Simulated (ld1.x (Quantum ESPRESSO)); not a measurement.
**Logarithmic derivatives: Pu, RRKJ**

```
Element                 : Pu
Generator               : ld1.x (Quantum ESPRESSO) 7.5
Type                    : norm-conserving RRKJ (Kleinman–Bylander form)
Functional              : BLYP
Relativity              : scalar-relativistic
Frozen core             : [Xe] 4f14 5d10
Valence charge          : 16
Reference configuration : 5f5 6s2 6p6 6d1 7s2 7p0
Partial waves           : 6s (bound): rc 1.80 bohr; 6p (bound): rc 2.15 bohr; 6d (bound): rc 2.65 bohr; 5f (bound): rc 1.00 bohr
Local potential         : all-electron potential smoothed inside 2.30 bohr (lloc = -2)
Core correction         : none
rho0                    : 0.02
```

Occupied shells without a wave of their own: 7s. They enter only through the test configuration that unscreens the potential.

The phase is arctan(r·u′/u) with u = r·R(r), unwrapped; energies in Ry, scanned from -6 to 5 Ry. A pole is an energy at which the radial function vanishes at the test radius. The pseudo phase is shifted by a multiple of π to meet the all-electron one at the reference energy, and phase errors are pseudo minus all-electron; the curves can meet again beyond the range given. Levels narrower than the energy grid can be missing from the lists of poles.

```csv
channel,radius (bohr),reference energy (Ry),"poles, all-electron","poles, pseudo",unbroken range about the reference energy with phases within 0.05 rad,phase error 1 Ry above the reference energy (rad)
s,2.90,-3.81,"-3.74, 2.80","-3.74, -0.23, 4.65",-3.8 to -1.5,-0.003
p,2.90,-1.80,"-1.52, 4.79","-1.51, 3.12",-1.8 to 0.4,-0.004
d,2.90,-0.15,1.02,1.04,not even at the reference energy,+0.004
f,2.90,-0.36,"-0.26, 4.28","-0.27, 4.98",not even at the reference energy,+0.015
```

An occupied level of the Bessel-basis test differs from the generator's by 0.57 Ry, so cutoffs and ghosts were not judged. The potential misses its own reference levels by up to 4.6 eV, so it is not fit for use.

Phases in the s channel:

```tsv
E (Ry)	all-electron	pseudo
-6.00	1.410	1.411
-5.48	1.399	1.399
-4.96	1.382	1.382
-4.44	1.351	1.351
-3.92	0.949	0.980
-3.40	-1.727	-1.729
-2.88	-1.778	-1.780
-2.36	-1.818	-1.825
-1.84	-1.869	-1.889
-1.32	-1.949	-2.028
-0.80	-2.105	-2.904
-0.28	-2.523	-4.677
0.24	-3.620	-4.953
0.76	-4.285	-5.252
1.28	-4.505	-6.170
1.80	-4.609	-7.260
2.32	-4.671	-7.571
2.84	-4.716	-7.694
3.36	-4.753	-7.762
3.88	-4.788	-7.806
4.40	-4.827	-7.840
4.92	-4.875	-7.868
```

The run behind this took 4.1 s (wall time) on one thread (processor not recorded).
